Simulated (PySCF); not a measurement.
Structure problem from calculated spectra and properties.

Formula: C4H4AlF3O4S.

- UV, first state: lowest singlet excitation: 4.42 eV (281 nm, f = 0.026) [TDDFT CAM-B3LYP/def2-SVPD]
- 13C NMR: chemical shifts (computed TMS as zero) by class: 183.9 (2 C), 130.4 (1 C), 118.5 (1 C) ppm [GIAO KT2/pcSseg-2]
- Triplet: lowest triplet excitation (Tamm–Dancoff): 3.39 eV [TDA CAM-B3LYP/def2-SVPD]
- NMR, other nuclei: isotropic shieldings of nuclei other than C and H, by class: -3 (2 O), 112 (2 O), 250 (3 F), 437 (1 Al), 209 (1 S) ppm [GIAO KT2/pcSseg-2]
- Rotational structure: rotational constants A, B, C: 1.257, 0.387, 0.387 GHz [PBE0-D3(BJ)/def2-SVP]
- UV, strongest line: among the 10 lowest singlet transitions: S8 at 6.99 eV (177 nm, f = 0.253) [TDDFT CAM-B3LYP/def2-SVPD]
- Dipole: 1.41 D [CAM-B3LYP/def2-SVPD]

The electronic properties come from PySCF, for the isolated species, density fitting. Levels stand in brackets. The structure is a single PBE0-D3(BJ)/def2-SVP conformer in the gas phase; no vibrational or solvent corrections. NMR classes are plain means over equivalent atoms (diastereotopic ones count apart unless rotation or inversion swaps them), as if these changed places fast.

**Question.** Propose a structure and show how it fits.

**Answer.** Numbering: `[O:1]=[S:2](=[O:3])([C:4]1=[CH:5][O:6][AlH2-:7][O+:8]=[CH:9]1)[C:10]([F:11])([F:12])[F:13]`. 4 carbons fall into 3 classes; from least to most shielded: carbon bonded to C, O and H [C5/C9] (183.9 ppm, 2 C), CF3 carbon [C10] (130.4 ppm), fully substituted alkene carbon [C4] (118.5 ppm). The other shieldings belong to: -3 ppm, oxygen bonded to Al and C [O6/O8]; 112 ppm, sulfonyl oxygen [O1/O3]; 250 ppm, fluorine of a CF3 group [F11/F12/F13]; 437 ppm, aluminium bonded to 2 O and 2 H [Al7]; 209 ppm, sulfonyl sulfur [S2]. S1 is mainly HOMO→LUMO (weight 0.96); the largest Löwdin shares of the orbital it empties are 0.27 on the aluminium bonded to 2 O and 2 H, 0.21 on each of 2 atoms of one kind (Al–H hydrogen) and 0.09 on the fully substituted alkene carbon, of the orbital it fills 0.25 on each of 2 atoms of one kind (carbon bonded to C, O and H) and 0.16 on each of 2 atoms of one kind (oxygen bonded to Al and C). The optimised geometry has point group Cs and is an asymmetric top. Structure: `O=S(=O)(C1=C[O][AlH2-][O+]=C1)C(F)(F)F`. The assignments are read from this structure; whether some other isomer fits the data as well wasn't checked.

Conformer computed: `[O:1]=[S:2](=[O:3])([C:4]1=[CH:5][O:6][AlH2-:7][O+:8]=[CH:9]1)[C:10]([F:11])([F:12])[F:13]`: O1–S2–C4–C5 -156°, O1–S2–C10–F11 -174°.

Wall-clock times with 17 atoms in the input: TDDFT CAM-B3LYP/def2-SVPD, 3.9 min; KT2/pcSseg-2 NMR shielding, 4.4 min; PBE0-D3(BJ)/def2-SVP geometry optimisation, 6.2 min. They ran on one thread of Arm Neoverse V2. The times give a sense of scale, and aren't a controlled comparison. The hosts were shared with other jobs, which can slow a run.
